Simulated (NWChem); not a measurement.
Species: AlH3SOF2; SMILES of its parts S.[F][Al]([OH])[F]

```xyz
8

Al     0.0132    -0.6503    -0.0377
F     -0.0760    -1.3315     1.4796
F     -1.3780    -0.7483    -0.9575
O      1.5204    -0.5507    -0.8381
H      2.1470    -1.2709    -0.9154
S     -0.0821     1.8136     0.2915
H      0.9456     1.8856    -0.5883
H     -1.0285     1.9455    -0.6663
```
Atoms are numbered in this order, from 1.

All runs: NWChem. Medium grid unless said otherwise, to which SCAN and Minnesota functionals are sensitive. Coordinates come from a PBE0/def2-SVP optimisation. Hybrids' shares of exact exchange are those that their runs print; pure functionals count as 0. The functionals differ in more than this share.

| row | share of exact exchange | orbital gap (eV) |
|---|---|---|
| PBE/def2-SVP | 0.00 | 5.47 |
| KT2/def2-SVP | 0.00 | 5.58 |
| B3LYP/def2-SVP | 0.20 | 7.75 |
| B97-2/def2-SVP | 0.21 | 7.95 |
| PBE0/def2-SVP | 0.25 | 8.35 |
| MPW1K/def2-SVP | 0.43 | 10.43 |
| M05-2X/def2-SVP | 0.56 | 11.48 |
| Hartree-Fock/def2-SVP | 1.00 | withheld |

Task: Fit a straight line of the last column on the one before it, predict the withheld value, and compare with the run.

Result: 
1. Means of the 7 shown rows: x = 0.236, y = 8.144. Slope Σ(x − x̄)(y − ȳ)/Σ(x − x̄)² = 2.783/0.2562 = 10.86; intercept 5.584.
2. The shown rows scatter about the line by 0.112 (root mean square); the largest residual is -0.19, at M05-2X/def2-SVP.
3. At x = 1.00 (Hartree-Fock/def2-SVP; beyond the shown range) the line gives 16.44.
4. The run gives 16.02, -0.42 from the line, 3.7 times the scatter.
